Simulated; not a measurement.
The multiplicity was assumed; other spin states weren't computed. def2 core potentials replace the inner electrons of Ir. The geometry has D9h symmetry (within 0.05 Å) and had no frequency check at the DFT level, so a distortion to lower symmetry isn't ruled out.

# IrB9 wheel (charge 0, multiplicity 1)

Calculation: PBE0-D3(BJ)/def2-SVPD // PBE-D3(BJ)/def2-SVP run with an electronic-structure code.

HOMO: -7.22 eV
dipole moment: 0.00 D
LUMO: -3.91 eV
HOMO–LUMO gap: 3.31 eV
total energy: -327.3854 Ha

Bonds (Å): Ir1–B2 2.283, Ir1–B3 2.283, Ir1–B4 2.283, Ir1–B5 2.283, Ir1–B6 2.283, Ir1–B7 2.283, Ir1–B8 2.283, Ir1–B9 2.283, Ir1–B10 2.283, B2–B3 1.562, B2–B10 1.562, B3–B4 1.562, B4–B5 1.562, B5–B6 1.562, B6–B7 1.562, B7–B8 1.562, B8–B9 1.562, B9–B10 1.562. Angles (°): B2–Ir1–B3 40.0, B2–Ir1–B4 80.0, B2–Ir1–B5 120.0, B2–Ir1–B6 160.0, B2–Ir1–B7 160.0, B2–Ir1–B8 120.0, B2–Ir1–B9 80.0, B2–Ir1–B10 40.0, B3–Ir1–B4 40.0, B3–Ir1–B5 80.0, B3–Ir1–B6 120.0, B3–Ir1–B7 160.0, B3–Ir1–B8 160.0, B3–Ir1–B9 120.0, B3–Ir1–B10 80.0, B4–Ir1–B5 40.0, B4–Ir1–B6 80.0, B4–Ir1–B7 120.0, B4–Ir1–B8 160.0, B4–Ir1–B9 160.0, B4–Ir1–B10 120.0, B5–Ir1–B6 40.0, B5–Ir1–B7 80.0, B5–Ir1–B8 120.0, B5–Ir1–B9 160.0, B5–Ir1–B10 160.0, B6–Ir1–B7 40.0, B6–Ir1–B8 80.0, B6–Ir1–B9 120.0, B6–Ir1–B10 160.0, B7–Ir1–B8 40.0, B7–Ir1–B9 80.0, B7–Ir1–B10 120.0, B8–Ir1–B9 40.0, B8–Ir1–B10 80.0, B9–Ir1–B10 40.0, Ir1–B2–B3 70.0, Ir1–B2–B10 70.0, B3–B2–B10 140.0, Ir1–B3–B2 70.0, Ir1–B3–B4 70.0, B2–B3–B4 140.0, Ir1–B4–B3 70.0, Ir1–B4–B5 70.0, B3–B4–B5 140.0, Ir1–B5–B4 70.0, Ir1–B5–B6 70.0, B4–B5–B6 140.0, Ir1–B6–B5 70.0, Ir1–B6–B7 70.0, B5–B6–B7 140.0, Ir1–B7–B6 70.0, Ir1–B7–B8 70.0, B6–B7–B8 140.0, Ir1–B8–B7 70.0, Ir1–B8–B9 70.0, B7–B8–B9 140.0, Ir1–B9–B8 70.0, Ir1–B9–B10 70.0, B8–B9–B10 140.0, Ir1–B10–B2 70.0, Ir1–B10–B9 70.0, B2–B10–B9 140.0.
Charge 0, spin multiplicity 1.
